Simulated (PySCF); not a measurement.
Input for PySCF:
```python
from pyscf import gto, scf, dft

mol = gto.Mole()
mol.atom = '''
    B     0.61943933   -0.81823351   -0.06810045
    C     0.31427465   -2.09199702    0.39514539
    H     0.83408095   -3.03003650    0.08478281
    H    -0.67672822   -2.32841327    0.55591959
    H     0.66793280   -2.11373069    1.50256430
    O     1.81983255   -0.61627740   -0.88528137
    H     1.94077805    0.20953143   -1.10717588
    C    -0.39551010    0.46127918   -0.00549155
    C     0.35083140    1.69041832   -0.39097344
    C    -1.65438567    0.26171687   -0.80419492
    C    -0.79448710    0.65165137    1.36691825
    H    -0.43149242    2.55619456   -0.38780354
    H     0.53138498    1.80275949   -1.57141164
    H     1.14808357    2.08826183   -0.01305390
    H    -1.49096620    0.13484133   -1.73221130
    H    -2.15684380   -0.53644486   -0.25085799
    H    -2.36525059    1.17374761   -0.46915142
    H    -1.32462936   -0.23687722    1.97738724
    H     0.17136736    1.00377157    2.22168895
    H    -1.24325898    1.57048474    1.57819336
'''
mol.basis = 'sto-3g'
mol.verbose = 4
mol.build()

mf = dft.RKS(mol)
mf.xc = 'b3lyp'
mf.kernel()
g = mf.nuc_grad_method()
grad = g.kernel()
```

**Question.** What is the computed dipole moment (B3LYP/STO-3G, gradient run with PySCF)?

**Answer.** 0.86 D

**Question.** What is the computed Mulliken (on the basis functions themselves) charges in atom order (B3LYP/STO-3G, gradient)?

**Answer.** B1 0.36, C2 -0.38, H3 0.08, H4 0.09, H5 0.09, O6 -0.35, H7 0.26, C8 -0.08, C9 -0.24, C10 -0.24, C11 -0.17, H12 0.06, H13 0.04, H14 0.10, H15 0.10, H16 0.08, H17 0.06, H18 0.05, H19 0.01, H20 0.08

**Question.** Give the HOMO-LUMO gap at the level B3LYP/STO-3G, gradient.

**Answer.** 8.18 eV

**Question.** Estimate the HOMO energy that B3LYP/STO-3G, gradient returns for this input.

**Answer.** -5.03 eV
